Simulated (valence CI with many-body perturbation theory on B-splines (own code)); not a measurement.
## Hyperfine factors and g values of Ts¹⁰²⁺

Computed by valence CI with perturbative core correlation (CI+MBPT): five valence electrons over a frozen Dirac-Fock core [Ne], radial functions for each j: 11 s, 11 p, 10 d, 8 f, 5 g, 2 h, with the one-electron correlation potential Σ1, the two-electron term Σ2, the three-electron term Σ3, Breit, model QED; selected CI, second order for the rest, scaled by the run's own slope (own B-spline code, finite nucleus).

The last digits are not significant, and no measured levels were compared; by estimate large intervals hold to a few tenths of a per cent, small ones and those within an open d or f shell to about a per cent. Among the levels kept, up to 4300 cm⁻¹ of a level comes from second order outside the variational space, and about a tenth of that is noise between levels of different J, which matters for small intervals. The start configuration was taken from a lighter ion of the sequence.

A/g_I is the dipole constant over the nuclear g factor μ/I (μ in nuclear magnetons, uniformly magnetised nucleus), B/Q the quadrupole constant per barn. Both hold the static response of the core; the bare values leave it out. Large factors of s and p1/2 electrons are usually good to 5 to 10 %; those of open d and f shells near neutrality can be off by tens of per cent, and small factors of p3/2, d and f electrons come from cancelling terms and can be off by a factor of two or in sign, in half-filled shells by more. B is blank for J = 1/2, where it vanishes, and for nearly pure S terms. Energies count from the lowest level.

Levels are named by their leading jj configuration (3d3/2^4 stands for four electrons in 3d with j = 3/2), which in mixed levels can hold well under half, so a name can repeat and another be missing. Letters in brackets count levels of one name in rising energy.

| Level | E (eV) | g | A/g_I (MHz) | A/g_I bare | B/Q (MHz/b) | B/Q bare |
| --- | --- | --- | --- | --- | --- | --- |
| (3s^2 3p1/2^2 3p3/2) J=3/2 | 0.0 | 1.299 | 1090000 | 1080000 | 2610000 | 2580000 |
| (3s^2 3p1/2^2 3d3/2) J=3/2 | 420.1 | 0.760 | 586000 | 627000 | 491000 | 500000 |
| (3s^2 3p1/2^2 3d5/2) J=5/2 | 1108.3 | 1.166 | 213000 | 224000 | 407000 | 405000 |
| (3s^2 3p1/2 3p3/2^2) J=3/2 | 3838.7 | 1.434 | -7800000 | -7690000 | 58900 | 58200 |
| (3s^2 3p1/2 3p3/2^2) J=5/2 | 3854.5 | 1.158 | 1.00e+07 | 9870000 | 1300 | 1330 |
| (3s^2 3p1/2 3p3/2^2) J=1/2 | 3884.8 | 0.605 | 4.56e+07 | 4.50e+07 |  |  |
| (3s 3p1/2^2 3p3/2^2) J=5/2 | 4179.7 | 1.412 | 1.92e+07 | 1.89e+07 | 201000 | 199000 |
| (3s 3p1/2^2 3p3/2^2) J=3/2 | 4224.2 | 1.122 | -1.35e+07 | -1.33e+07 | -146000 | -144000 |
| (3s 3p1/2^2 3p3/2^2) J=1/2 | 4234.7 | 1.794 | 8.39e+07 | 8.25e+07 |  |  |
| (3s^2 3p1/2 3p3/2 3d3/2) J=5/2 [a] | 4246.0 | 0.942 | 7520000 | 7430000 | -179000 | -172000 |
| (3s^2 3p1/2 3p3/2 3d3/2) J=3/2 [a] | 4256.0 | 0.880 | 8720000 | 8620000 | -1420000 | -1410000 |
| (3s^2 3p1/2 3p3/2 3d3/2) J=1/2 [a] | 4256.0 | 0.302 | 1.65e+07 | 1.64e+07 |  |  |
| (3s^2 3p1/2 3p3/2 3d3/2) J=7/2 | 4264.5 | 0.973 | 7240000 | 7160000 | 3090000 | 3080000 |
| (3s^2 3p1/2 3p3/2 3d3/2) J=5/2 [b] | 4331.4 | 1.111 | -2570000 | -2510000 | 2780000 | 2760000 |
| (3s^2 3p1/2 3p3/2 3d3/2) J=1/2 [b] | 4356.4 | 1.646 | 2.63e+07 | 2.58e+07 |  |  |
| (3s^2 3p1/2 3p3/2 3d3/2) J=3/2 [b] | 4361.9 | 1.167 | -5310000 | -5210000 | 168000 | 162000 |
| (3s 3p1/2^2 3p3/2 3d3/2) J=5/2 [a] | 4591.9 | 1.201 | 1.54e+07 | 1.51e+07 | 853000 | 842000 |
| (3s 3p1/2^2 3p3/2 3d3/2) J=3/2 [a] | 4594.5 | 1.179 | 4260000 | 4200000 | 133000 | 125000 |
| (3s 3p1/2^2 3p3/2 3d3/2) J=1/2 [a] | 4601.1 | 2.172 | 4.57e+07 | 4.49e+07 |  |  |
| (3s 3p1/2^2 3p3/2 3d3/2) J=7/2 | 4612.0 | 1.170 | 1.43e+07 | 1.41e+07 | 3070000 | 3060000 |
| (3s 3p1/2^2 3p3/2 3d3/2) J=3/2 [b] | 4641.5 | 0.995 | 9370000 | 9240000 | -1270000 | -1260000 |
| (3s 3p1/2^2 3p3/2 3d3/2) J=5/2 [b] | 4649.3 | 0.824 | -1850000 | -1780000 | 1190000 | 1190000 |
| (3s 3p1/2^2 3p3/2 3d3/2) J=1/2 [b] | 4664.7 | 0.532 | 2.10e+07 | 2.07e+07 |  |  |
| (3s^2 3p1/2 3d3/2^2) J=5/2 | 4698.5 | 0.815 | 3150000 | 3140000 | 710000 | 709000 |
| (3s^2 3p1/2 3d3/2^2) J=1/2 | 4780.4 | 0.608 | 4.35e+07 | 4.28e+07 |  |  |
| (3s^2 3p1/2 3d3/2^2) J=3/2 | 4794.1 | 0.797 | -7890000 | -7720000 | -181000 | -179000 |
| (3s^2 3p1/2 3p3/2 3d5/2) J=7/2 [a] | 4911.9 | 1.281 | -4460000 | -4390000 | 2790000 | 2760000 |
| (3s^2 3p1/2 3p3/2 3d5/2) J=9/2 | 4930.4 | 1.148 | 5570000 | 5500000 | 3010000 | 2980000 |
| (3s^2 3p1/2 3p3/2 3d5/2) J=3/2 [a] | 4937.1 | 1.291 | -8710000 | -8560000 | -1090000 | -1080000 |
| (3s^2 3p1/2 3p3/2 3d5/2) J=5/2 [a] | 4943.3 | 1.070 | 8730000 | 8610000 | -1870000 | -1860000 |
| (3s^2 3p1/2 3p3/2 3d5/2) J=5/2 [b] | 4967.6 | 1.280 | -5220000 | -5140000 | -162000 | -159000 |
| (3s^2 3p1/2 3p3/2 3d5/2) J=7/2 [b] | 4976.0 | 1.114 | 6920000 | 6830000 | -316000 | -311000 |
| (3s^2 3p1/2 3p3/2 3d5/2) J=3/2 [b] | 4993.5 | 0.914 | 1.48e+07 | 1.46e+07 | 271000 | 269000 |
| (3s^2 3p1/2 3p3/2 3d5/2) J=1/2 | 4996.0 | 1.211 | -1.54e+07 | -1.52e+07 |  |  |
| (3s 3p1/2^2 3d3/2^2) J=3/2 | 5023.5 | 0.503 | -1.83e+07 | -1.79e+07 | 1800 | 2240 |
| (3s 3p1/2^2 3d3/2^2) J=5/2 | 5043.1 | 1.006 | 1.94e+07 | 1.92e+07 | -777 | -987 |
| (3s 3p1/2^2 3d3/2^2) J=1/2 | 5084.5 | 2.017 | 9.50e+07 | 9.34e+07 |  |  |
| (3s 3p1/2^2 3p3/2 3d5/2) J=9/2 | 5249.6 | 1.298 | 1.11e+07 | 1.09e+07 | 3000000 | 2980000 |
| (3s 3p1/2^2 3p3/2 3d5/2) J=5/2 [a] | 5284.7 | 1.327 | 1.78e+07 | 1.75e+07 | -1480000 | -1470000 |
| (3s 3p1/2^2 3p3/2 3d5/2) J=7/2 [a] | 5297.7 | 1.260 | 7880000 | 7760000 | 1070000 | 1070000 |

Cost: the calculation behind this needed 3.9 min (wall time) on one thread of Intel Xeon Platinum 8259CL (Skylake/Cascade Lake). The host was shared with other jobs, which can slow a run.
